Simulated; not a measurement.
Start from `O[SiH]1C[CH2][Zn]1` and change one atom or group to get `C1[CH2][Zn][SiH2]1`.

PBE0-D4/def2-TZVP geometries, multiplicity 1. Each molecule was computed in one conformer, which needn't be the lowest.

Scalar relativity is left out up to krypton.

```tsv
property	`O[SiH]1C[CH2][Zn]1`
HOMO energy (B3LYP/def2-TZVPP) / eV	-5.67
HOMO energy (PBE0/def2-TZVPP) / eV	-5.84
HOMO–LUMO gap (PBE0/def2-TZVPP) / eV	4.23
HOMO–LUMO gap (PBE/def2-TZVPP) / eV	2.60
HOMO energy (PBE/def2-TZVPP) / eV	-4.88
size of the dipole moment (ωB97M-V/def2-TZVPP) / D	0.78
```

Problem. What does the change do to each property? (An estimate is asked.)

Solution. Computed: 
| property | `C1[CH2][Zn][SiH2]1` | shift |
| --- | --- | --- |
| HOMO energy (B3LYP/def2-TZVPP) / eV | -5.83 | -0.16 |
| HOMO energy (PBE0/def2-TZVPP) / eV | -6.01 | -0.17 |
| HOMO–LUMO gap (PBE0/def2-TZVPP) / eV | 4.19 | -0.04 |
| HOMO–LUMO gap (PBE/def2-TZVPP) / eV | 2.54 | -0.06 |
| HOMO energy (PBE/def2-TZVPP) / eV | -5.06 | -0.18 |
| size of the dipole moment (ωB97M-V/def2-TZVPP) / D | 1.44 | 0.66 |

Dipoles are sizes alone; their direction can turn.

B3LYP here is the variant with VWN-RPA as its local correlation; programs differ in this.

Wall-clock times of runs on species here (10 to 11 atoms): PBE0-D4/def2-TZVPP single point (2 runs), 4.2 to 4.4 s each; B97M-V/def2-TZVPP single point, 10 s; PBE0-D4/def2-TZVP relaxation (2 runs), 52 s to 2.1 min each; PBE0-D4/def2-TZVP vibrational analysis, 3.3 min. They ran on 4 threads of AMD EPYC 7B13 or Arm Neoverse V1. The hosts were shared, and the program was a development build.
